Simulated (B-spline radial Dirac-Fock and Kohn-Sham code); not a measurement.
**Form factor and incoherent scattering function of Am²⁸⁺**

System: the Am²⁸⁺ ion, configuration [Kr] 4d10 4f14 5s2 5p5.

Model: Dirac-Fock orbitals of the configuration average with a finite nucleus. Program: a radial B-spline solver. f₀ is the Fourier transform of the spherical electron density, S the Waller-Hartree incoherent function, and s = sin θ/λ.

```csv
s (Å⁻¹),f₀,S
0,67.000,0.000
0.05,66.863,0.119
0.1,66.456,0.468
0.15,65.789,1.032
0.2,64.876,1.784
0.25,63.737,2.692
0.3,62.398,3.723
0.35,60.886,4.843
0.4,59.231,6.022
0.45,57.462,7.237
0.5,55.609,8.469
0.6,51.766,10.931
0.7,47.898,13.342
0.8,44.158,15.666
0.9,40.644,17.876
1,37.407,19.951
1.1,34.463,21.882
1.2,31.806,23.676
1.4,27.274,26.927
1.6,23.640,29.859
1.8,20.760,32.573
2,18.514,35.118
2.5,14.893,40.835
3,12.729,45.473
3.5,10.949,48.973
4,9.302,51.605
5,6.761,55.366
6,5.384,57.996
```

f₀ starts at the number of electrons, 67, and has fallen to half at s ≈ 1.14 Å⁻¹. The sum of ⟨r²⟩ over the electrons is 7.435 bohr².

Values without a named source are computed, but for edge energies of neutral atoms, which are taken from tables.
